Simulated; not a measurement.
Computed with an electronic-structure code on PBE0-D4/def2-TZVP structures; ΔE is electronic, products minus reactants. CCSD(T)/CBS adds triple-zeta CCSD(T) − MP2 to the extrapolated MP2 energy (def2 sets, frozen cores). DFT in def2-TZVPP. HSE06 is defined as in plane-wave codes. Each species was taken in one conformer, which may not be the lowest. Close contacts that the SMILES don't draw, and that count in the energies: H···Al 2.01 Å in `[AlH2][S][AlH][SiH3]`.

`[SiH3]B([SiH3])[SiH3]` + `[AlH2][S][AlH2]` → `[AlH2][S][AlH][SiH3]` + `[SiH3]B[SiH3]`  (formal exchange of groups at the Si–B bond)

Problem. Is it downhill or uphill in electronic energy at CCSD(T)/CBS, and by how much? (Estimate.)

Solution. The program gave: Downhill: ΔE = -13.2 kJ/mol.

Problem. What do these levels give: revPBE-D4, r2SCAN0-D4, revPBE, r2SCANh, HSE06, BHLYP, CAM-B3LYP, HF/def2-SVP, MP2/def2-SVP, CCSD(T)/def2-SVP, SCS-MP2/def2-TZVPP, HF/def2-QZVPP? (Best estimate.)

Solution. Computed: revPBE-D4 -18.6, r2SCAN0-D4 -18.1, revPBE -17.0, r2SCANh -18.0, HSE06 -21.1, BHLYP -6.0, CAM-B3LYP -6.3, HF/def2-SVP 10.1, MP2/def2-SVP -2.5, CCSD(T)/def2-SVP -5.1, SCS-MP2/def2-TZVPP -8.4, HF/def2-QZVPP 4.8 kJ/mol.

Largest T1 diagnostic among the species: 0.015.

At CCSD(T), def2-SVP lies +8.1 kJ/mol from the extrapolated value and def2-TZVPP −0.0 kJ/mol. Leaving LDA and LC-ωPBE aside and taking each functional with its dispersion term where it has one, the values, not all of them listed here, spread over 19.9 kJ/mol, from PBE-D4 to B97M-V. LDA lies −7.4 kJ/mol from PBE without D4. In def2-TZVPP, CCSD(T) changes the Hartree–Fock value by −17.7 kJ/mol (the triples alone add −2.6 kJ/mol) and MP2 changes it by −15.6 kJ/mol.

Wall-clock times of runs on species here (7 to 13 atoms): revPBE-D4/def2-TZVPP single point (4 runs), 1.8 to 5.5 s each; CCSD(T)/def2-SVP single point (4 runs), 0.8 to 4.2 s each; MP2/def2-QZVPP single point (4 runs), 11 to 48 s each; PBE0-D4/def2-TZVP vibrational analysis (4 runs), 63 s to 4.4 min each. They ran on 2 to 4 threads of various Arm Neoverse and Intel Xeon processors. The hosts were shared, and the program was a development build.
